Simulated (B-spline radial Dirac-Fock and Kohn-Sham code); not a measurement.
## Atomic SCF run for U

ΔSCF core binding energies without Breit or QED terms, calculated with a radial B-spline solver.

Input (task.json):

```json
{"items": [{"Z": 92, "q": 0, "cfg": [[1, 0, 2], [2, 0, 2], [2, 1, 6], [3, 0, 2], [3, 1, 6], [3, 2, 10], [4, 0, 2], [4, 1, 6], [4, 2, 10], [4, 3, 14], [5, 0, 2], [5, 1, 6], [5, 2, 10], [5, 3, 3], [6, 0, 2], [6, 1, 6], [6, 2, 1], [7, 0, 2]], "A": 238, "rrms": 5.8571, "do": "settings", "holes": ["K", "L3", "M5"],
  "settings": [{"rel": "dirac", "method": "pw91,pw91", "nuc": "fermi", "radius_factor": 1.0, "rmax": 45.0, "h": 0.3, "order": 8, "points": 10, "c_factor": 1.0, "maxit": 60, "damp": 0.5, "ndamp": 3, "tol": 1e-08}]}]}
```

Command: `python xray2_run.py task.json out`

Ground-state iterations:

```
iter   energy (Ha)        error
   1   -28060.93411990  3.87e+00
   2   -28064.10709059  3.57e-01
   3   -28066.91569831  9.69e-02
   4   -28067.12550630  3.61e-02
   5   -28067.14014986  1.62e-02
   6   -28067.14759194  5.39e-03
   7   -28067.14814062  3.41e-03
   8   -28067.14847783  5.67e-04
   9   -28067.14849181  7.81e-05
  10   -28067.14849207  3.95e-06
  11   -28067.14849207  1.18e-07
```

The ground state converged in 11 iterations, with total energy -28067.14849 Ha, virial ratio 1.81784 and highest orbital energy -2.19 eV. ΔSCF binding energies: K (1s) 116425.1 eV, L3 (2p3/2) 17175.2 eV, M5 (3d5/2) 3537.5 eV.
